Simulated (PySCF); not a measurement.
Level of theory: PBE-D3(BJ)/def2-TZVP // PBE0-D3(BJ)/def2-SVP run with PySCF. All species are isolated molecules in the gas phase. One relaxed conformer stands for a flexible species; it need not be the lowest. Excitations are Tamm–Dancoff values on a coarser integration grid. The basis has no diffuse functions, so Rydberg states are missing or too high.

Reference species: [Al(Cl)3(CH3OH)] (neutral, multiplicity 1).

- T1 excitation (TDA) = 5.80 eV
- S1 excitation (TDA) = 5.85 eV
- HOMO–LUMO gap = 5.83 eV
- S1 oscillator strength = 0.000

Changed species: [Al(Cl)3(N(CH3)3)] (adduct with N(CH3)3; the reference has adduct with CH3OH).

Question: Predict the effect on the T1 excitation (TDA), S1 excitation (TDA), HOMO–LUMO gap and S1 oscillator strength.

Answer: the T1 excitation (TDA) rises by 0.74 eV, to 6.54 eV; the S1 excitation (TDA) rises by 0.78 eV, to 6.63 eV; the HOMO–LUMO gap rises by 0.77 eV, to 6.60 eV; the S1 oscillator strength stays essentially unchanged.
